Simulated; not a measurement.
CH$_{5}$NSSe (`NC(S)[SeH]`), charge 0, multiplicity 1.

(1) Give a relaxed structure at PBE0-D4/def2-TZVP (the Gaussian-basis code of the program). (Best estimate.)

Answers

(1) Computed: 
Z-matrix (Å, degrees):
```
C
S 1 1.813
Se 1 2.004 2 112.6
N 1 1.420 2 106.1 3 -129.5
H 1 1.091 2 109.8 3 112.6
H 2 1.341 1 96.5 3 -32.5
H 3 1.469 1 93.7 2 -54.1
H 4 1.012 1 111.8 2 64.4
H 4 1.011 1 111.7 2 -173.0
```
This is one stationary point; other conformers may exist.

Wall time of a run on this molecule: PBE0-D4/def2-TZVP vibrational analysis, 91 s. It ran on 4 threads of Arm Neoverse V2. Shared host; development build.
